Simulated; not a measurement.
Charge is removed step by step from the 3s down level of neutral tennessine, starting from [Ne] 3s(up 1, down 1) 3p6 3d10 4s2 4p6 4d10 4f14 5s2 5p6 5d10 5f14 6s2 6p6 6d10 7s2 7p5. All-electron calculation, non-relativistic Kohn-Sham, r2SCAN, spin-polarised, spherical densities, point nucleus; open shells are filled with parallel spins first (spin-orbit coupling, left out, can overturn this in heavy ions); meta-GGA in the generalised Kohn-Sham scheme; relativity is left out, which matters for an element this heavy. Program: a radial shooting solver on a logarithmic mesh with Libxc functionals.

removed (e),E - E(0) (eV),eigenvalue (eV),E minus straight line (eV)
0,0.000,-8301.9,0.000
0.125,1038.5,-8313.8,-5.204
0.25,2078.4,-8325.7,-8.923
0.375,3119.9,-8337.6,-11.155
0.5,4162.8,-8349.5,-11.900
0.625,5207.3,-8361.4,-11.157
0.75,6253.2,-8373.3,-8.927
0.875,7300.6,-8385.2,-5.208
1,8349.5,-8397.1,0.000

Removing the whole electron costs 8349.5 eV by Delta-SCF, against 8301.9 eV from minus the eigenvalue at the starting occupation. Slater's transition state (half an electron removed) gives 8349.5 eV. Integrating minus the eigenvalue over the occupation (Janak's theorem) gives 8349.5 eV. The mean slope of the eigenvalue, de/dn, is 95.2 eV per electron.

Time and hardware: 9 timed runs behind this took 0.21 to 0.24 s of wall time each (median 0.22 s), on one thread of Arm Neoverse V2. The hosts were shared, so the times are rough.
